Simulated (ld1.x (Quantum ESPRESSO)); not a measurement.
nickel (Ni): PAW pseudisation with LDA (PZ), fully relativistic reference atom.

ld1.x (Quantum ESPRESSO) 7.5 input, shortened:

```
&input
   title='Ni', zed=28., rel=2, dft='PZ', iswitch=3,
   config='[Ar] 3d8 4s1 4p1', rel_dist='average'
 /
 &inputp
   pseudotype=3, lpaw=.true., tm=.true., lloc=-1, rcloc=1.00,
   nlcc=.true., new_core_ps=.true., rcore=0.75,
   which_augfun='PSQ', rmatch_augfun=0.75
 /
6
4S  1  0   1.00   0.00  1.45  1.85  0.0
4S  1  0   0.00   0.55  1.45  1.85  0.0
3P  2  1   6.00   0.00  1.25  1.35  0.0
4P  3  1   1.00   0.00  1.25  1.35  0.0
3D  3  2   8.00   0.00  0.70  0.95  0.0
3D  3  2   0.00   0.45  0.70  0.95  0.0
 &test
   configts(1)='3p6 3d8 4s1 4p1'
 /
```

Open shells are filled in proportion to 2j + 1 (rel_dist='average').

All-electron outer shells of the reference configuration (LDA (PZ), scalar-relativistic, ld1.x):

```json
{"shell": "2p", "level (eV)": "-846.04", "outermost node (bohr)": "–", "outermost maximum (bohr)": "0.16"}
{"shell": "3s", "level (eV)": "-112.46", "outermost node (bohr)": "0.30", "outermost maximum (bohr)": "0.64"}
{"shell": "3p", "level (eV)": "-73.22", "outermost node (bohr)": "0.27", "outermost maximum (bohr)": "0.65"}
{"shell": "3d", "level (eV)": "-11.05", "outermost node (bohr)": "–", "outermost maximum (bohr)": "0.63"}
{"shell": "4s", "level (eV)": "-7.11", "outermost node (bohr)": "0.92", "outermost maximum (bohr)": "2.18"}
{"shell": "4p", "level (eV)": "-2.26", "outermost node (bohr)": "1.00", "outermost maximum (bohr)": "2.98"}
```

Problem. Is a potential produced?

Solution. No. ld1.x (Quantum ESPRESSO) 7.5 stopped with "new_paw_hamiltonian: negative rho": the spherical valence density built from the smooth waves and the augmentation charge turned negative at some radius.

Time and hardware: the calculation behind this lasted 0.14 s of wall time on one thread (processor not recorded).
